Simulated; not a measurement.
`C[SiH2][BH][ZnH]` + `CO[B]([AlH2])[SiH3]` → `C[SiH2][B]([AlH2])[SiH3]` + `CO[BH][ZnH]`  (redistribution)

Program: an electronic-structure code. Geometries: PBE0-D4/def2-TZVP. ΔE: electronic, gas phase. CBS: MP2 limit from def2 TZ/QZ plus the TZ coupled-cluster correction, frozen cores. DFT in def2-TZVPP. B3LYP here is the variant with VWN-RPA as its local correlation; programs differ in this. Scalar relativity is left out up to krypton. Each species was taken in one conformer, which may not be the lowest.

(1) Is it downhill or uphill in electronic energy at CCSD(T)/CBS, and by how much? (Estimate.)

(2) What do these levels give: B3LYP-D4, ωB97M-V, HF/def2-TZVPP, CCSD(T)/def2-TZVPP, MP2/CBS(def2), CCSD/CBS(def2)? (Estimate.)

Largest T1 diagnostic among the species: 0.016.

## Answers

(1) The program gave: Downhill: ΔE = -36.0 kJ/mol.

(2) The calculation gave: B3LYP-D4 -34.1, ωB97M-V -35.5, HF/def2-TZVPP -32.1, CCSD(T)/def2-TZVPP -34.9, MP2/CBS(def2) -39.0, CCSD/CBS(def2) -35.7 kJ/mol.

Wall-clock times of runs on species here (9 to 15 atoms): PBE0-D4/def2-TZVPP single point (4 runs), 2.1 to 5.5 s each; CCSD(T)/def2-TZVPP single point (2 runs), 2.8 to 19 min each. They ran on 4 threads of Arm Neoverse V1 or Arm Neoverse V2. The hosts were shared with other jobs. The program was a development build.
